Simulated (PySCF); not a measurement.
## [Ra(NH3)3]2+ at several levels of theory

Computed with PySCF 2.14.0 (density fitting, no spin-orbit coupling) at the geometry relaxed with r2SCAN:

```xyz
13
[Ra(NH3)3]2+ (singlet)
Ra    0.0000    0.0000    0.0000
N     2.9319   -0.0002    0.0000
H     3.3736   -0.4642    0.8036
H     3.3736   -0.4642   -0.8036
H     3.3722    0.9282    0.0000
N    -1.4657    2.5392    0.0000
H    -1.2848    3.1537    0.8036
H    -1.2848    3.1537   -0.8036
H    -2.4900    2.4563    0.0000
N    -1.4662   -2.5390    0.0000
H    -2.0888   -2.6895    0.8036
H    -2.0888   -2.6895   -0.8036
H    -0.8823   -3.3845    0.0000
```

| level | basis | state | HOMO (eV) | gap (eV) | charge on Ra1 (e) | dipole about the centre of mass (D) | largest force component (eV/Å) |
| --- | --- | --- | --- | --- | --- | --- | --- |
| r2SCAN | Ra CRENBL with ECP78, N def2-SVP, H def2-SVP | singlet | -15.63 | 6.92 | 1.54 | 0.00 | 0.04 |
| BP86 | the same | singlet | -15.38 | 6.09 | 1.46 | 0.00 | 0.43 |
| BLYP | the same | singlet | -15.14 | 5.65 | 1.44 | 0.00 | 0.38 |
| HF | the same | singlet | -20.76 | 14.03 | 1.67 | 0.00 | 1.16 |
| r2SCAN | Ra CRENBL with ECP78, N def2-TZVP, H def2-TZVP | singlet | -15.75 | 6.99 | 1.74 | 0.00 | 0.49 |
| r2SCAN | Ra cc-pVDZ-X2C, N x2c-SVPall, H x2c-SVPall | singlet | -15.71 | 6.81 | 1.40 | 0.00 | 0.08 |

Charges are Mulliken's, which hang on the basis. The relaxation used the grid (50, 194), these runs (75, 302) or, all-electron (x2c bases, spin-free X2C Hamiltonian), (99, 590).

Question: What does PBE with Ra CRENBL with ECP78, N def2-SVP, H def2-SVP give here?

Answer: state singlet, HOMO (eV) -15.28, gap (eV) 5.82, charge on Ra1 (e) 1.45, dipole about the centre of mass (D) 0.00, largest force component (eV/Å) 0.39. Time: 11 s on 2 threads of Arm Neoverse N1 (shared host), from an already converged density.

In the first row's basis the gap widens with exact exchange: 5.7 to 6.9 eV for BLYP, PBE, BP86, r2SCAN (none); 14.0 eV for Hartree–Fock (rising or full at long range).

No frequency check is given that shows the relaxed geometry to be a minimum.
